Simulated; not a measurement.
Input (CCSD(T)/aug-cc-pVDZ):

Input:
```yaml
crystal:
  periodic: [false, false, false]
  atoms:
    - {symbol: F, position_ang: [-1.24266727, 0.45784557, -0.84355110]}
    - {symbol: C, position_ang: [-0.34057539, 0.08116397, 0.06912834]}
    - {symbol: F, position_ang: [-1.01240281, -0.28696499, 1.16538175]}
    - {symbol: C, position_ang: [0.91024792, 0.91430640, 0.23464563]}
    - {symbol: C, position_ang: [1.56088113, -0.14473149, -0.23256775]}
    - {symbol: O, position_ang: [0.47768892, -1.01079204, -0.42950334]}
    - {symbol: H, position_ang: [1.12676465, 1.90769370, 0.57812612]}
    - {symbol: H, position_ang: [2.56403278, -0.46371582, -0.46581252]}
basis:
  gaussian:
    orbitals: aug-cc-pVDZ
magnetization: {spin_polarized: false}
correlation: {method: ccsd_t, electrons: outside_noble_gas}
output: {forces: true}
```

Output:

```
Functional definition: HF
integrals: 0.48 GiB planned
1523 factors; integrals over basis functions are off by at most 5.0e-4 eV
mean field: 0.84 GiB planned
mean field evaluation 1: about -10567.1598 eV, gradient 4.2e1 eV
mean field evaluation 2: about -10567.2049 eV, gradient 4.3e1 eV
mean field evaluation 4: about -10571.1233 eV, gradient 4.3e0 eV
mean field evaluation 8: about -10571.1829 eV, gradient 3.6e-1 eV
mean field evaluation 16: about -10570.2706 eV, gradient 2.2e1 eV
mean field -10571.18348284 eV, -388.4838275888 hartree, gradient 5.3e-6 eV, S^2 0.000000; 0 other end points of the search recorded, 0 dependent functions left out
6 core orbitals not correlated
reference -10571.18348284 eV, -388.4838275888 hartree; 17, 17 occupied and 133, 133 virtual orbitals, 1523 factors
densities: 3.14 GiB planned
second order -27.05540980 eV of doubles, -0.00000000 eV of singles
coupled cluster: 1.70 GiB planned
cycle   1  -26.81487462 eV  change    2.4e-1 eV  update   1.3e-1
cycle   2  -27.48624857 eV  change   -6.7e-1 eV  update   3.8e-2
cycle   3  -27.65931145 eV  change   -1.7e-1 eV  update   2.0e-2
cycle   4  -27.65078259 eV  change    8.5e-3 eV  update   4.9e-3
cycle   5  -27.64738385 eV  change    3.4e-3 eV  update   2.3e-3
cycle   6  -27.64905469 eV  change   -1.7e-3 eV  update   6.2e-4
cycle   7  -27.64900821 eV  change    4.6e-5 eV  update   2.5e-4
cycle   8  -27.64879198 eV  change    2.2e-4 eV  update   8.5e-5
cycle   9  -27.64878773 eV  change    4.3e-6 eV  update   3.8e-5
cycle  10  -27.64880687 eV  change   -1.9e-5 eV  update   1.8e-5
cycle  11  -27.64878909 eV  change    1.8e-5 eV  update   7.9e-6
cycle  12  -27.64879434 eV  change   -5.3e-6 eV  update   3.9e-6
perturbative correction -0.98294845 eV, -0.0361226892 hartree
the calculation of the forces begins
Total energy: -10599.81522563 eV, -389.5360247290 hartree
Atom 0 at    -1.242667     0.457846    -0.843551 Å, force    -0.455309     0.223291    -0.478581 eV/Å
Atom 1 at    -0.340575     0.081164     0.069128 Å, force     0.251437    -0.090306    -0.062301 eV/Å
Atom 2 at    -1.012403    -0.286965     1.165382 Å, force    -0.333066    -0.172114     0.587919 eV/Å
Atom 3 at     0.910248     0.914306     0.234646 Å, force    -0.592290     1.183806     0.506784 eV/Å
Atom 4 at     1.560881    -0.144731    -0.232568 Å, force     0.973287    -0.789438    -0.404242 eV/Å
Atom 5 at     0.477689    -1.010792    -0.429503 Å, force    -0.433342    -0.732557    -0.221925 eV/Å
Atom 6 at     1.126765     1.907694     0.578126 Å, force     0.116920     0.503202     0.173161 eV/Å
Atom 7 at     2.564033    -0.463716    -0.465813 Å, force     0.472362    -0.125885    -0.100814 eV/Å
Dipole moment:     0.518781     0.285736     0.046474 e Å
```
